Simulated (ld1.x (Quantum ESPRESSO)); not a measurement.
**Fr TM semilocal: all-electron and pseudo phase curves**

```json
{
 "Element": "Fr (Z = 87)",
 "Generator": "ld1.x (Quantum ESPRESSO) 7.5",
 "Type": "norm-conserving Troullier–Martins (semilocal form)",
 "Functional": "PBE",
 "Relativity": "scalar-relativistic",
 "Frozen core": "[Rn]",
 "Valence charge": "1",
 "Reference configuration": "6d1 7s0 7p0",
 "Partial waves": "7s (bound, empty): rc 4.20 bohr; 7p (bound, empty): rc 4.15 bohr; 6d (bound): rc 4.20 bohr; 5f channel at 0.2 Ry: rc 3.65 bohr",
 "Local potential": "the f channel",
 "Core correction": "a·sin(br)/r model core inside 2.15 bohr"
}
```

The phase is arctan(r·u′/u) with u = r·R(r), unwrapped; energies in Ry, scanned from -2 to 5 Ry. A pole is an energy at which the radial function vanishes at the test radius. The pseudo phase is shifted by a multiple of π to meet the all-electron one at the reference energy, and phase errors are pseudo minus all-electron; the curves can meet again beyond the range given. Levels narrower than the energy grid can be missing from the lists of poles.

For each channel, where are the poles, and over which energies does the pseudopotential scatter like the atom?

| channel | radius (bohr) | reference energy (Ry) | poles, all-electron | poles, pseudo | unbroken range about the reference energy with phases within 0.05 rad | phase error 1 Ry above the reference energy (rad) |
| --- | --- | --- | --- | --- | --- | --- |
| s | 4.55 | -0.19 | 0.63, 3.81 | 0.56, 2.31, 4.66 | below 0.9 | -0.041 |
| p | 4.55 | -0.07 | -0.90, 1.41, 4.86 | 0.19, 2.23, 4.73 | -0.6 to 0.0 | -2.726 |
| d | 4.55 | -0.04 | 0.39, 2.75 | 0.38, 2.61 | below 1.1 | -0.017 |
| f | 4.55 | 0.20 | 0.65, 2.10, 4.90 | 0.69, 2.66 | below 0.4 | +1.212 |

Phases in the d channel:

```
E (Ry)  all-electron  pseudo
 -2.00         1.412   1.412
 -1.76         1.401   1.401
 -1.52         1.387   1.387
 -1.28         1.369   1.369
 -1.04         1.344   1.344
 -0.80         1.307   1.306
 -0.56         1.241   1.241
 -0.32         1.085   1.084
 -0.08         0.254   0.254
  0.16        -1.312  -1.313
  0.40        -1.581  -1.582
  0.64        -1.703  -1.707
  0.88        -1.827  -1.839
  1.12        -2.068  -2.116
  1.36        -3.003  -3.271
  1.60        -4.185  -4.277
  1.84        -4.473  -4.511
  2.08        -4.583  -4.607
  2.32        -4.644  -4.664
  2.56        -4.686  -4.705
  2.80        -4.719  -4.741
  3.04        -4.749  -4.776
  3.28        -4.780  -4.819
  3.52        -4.818  -4.881
  3.76        -4.871  -5.003
  4.00        -4.965  -5.429
  4.24        -5.212  -7.064
  4.48        -6.398  -7.561
  4.72        -7.415  -7.691
  4.96        -7.630  -7.752
```

The calculation behind this took 1.5 s (wall time) on one thread (processor not recorded).
